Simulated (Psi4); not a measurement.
Psi4 was given this input:
```
memory 2 GB

molecule {
1 2
O     0.34695276    1.42081914   -0.88142621
Ge    0.00000000   -0.00000000    0.00000000
O    -1.09352922    0.42616389    1.24040058
O    -0.68291413   -1.18704843   -1.02007830
O     1.42949059   -0.65993459    0.66110393
H    -0.19639553    1.79994032   -1.58416159
H    -0.86123764    0.81657735    2.09270052
H    -1.23581388   -1.92735190   -0.73892018
H     2.29344704   -0.68916578    0.23038125
}

set {
  basis 6-31g
  reference uks
}

energy('cam-b3lyp')
print_variables()
```

### Question
What does this run give for the number of basis functions, total energy?

### Answer

```
Quantity                           Value
-------------------------  -------------
number of basis functions             73
total energy               -2379.4533 Eh
```

These values belong to the state on which the SCF converged, which isn't shown to be the lowest.
